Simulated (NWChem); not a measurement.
Species: bifluoride (HF2 anion); SMILES of its parts F.[F-]

```xyz
3

F      0.0000     0.0000    -1.1503
H      0.0000     0.0000     0.0000
F      0.0000     0.0000     1.1503
```
Atoms are numbered in this order, from 1.

Results from NWChem. Sets without diffuse functions describe the anion's extra electron poorly. Coordinates come from a B3LYP/def2-SVPD optimisation. Atomic charges in e: unrestrained fits to the electrostatic potential beside Mulliken populations; the two definitions need not agree.

### Question
Predict the results for B3LYP/def2-SVP. Quantities: ESP F1; Mulliken F1; ESP F3; Mulliken F3; relative RMS misfit of the potential (%).

### Answer
- ESP F1 = -0.72
- Mulliken F1 = -0.65
- ESP F3 = -0.72
- Mulliken F3 = -0.65
- relative RMS misfit of the potential (%) = 1
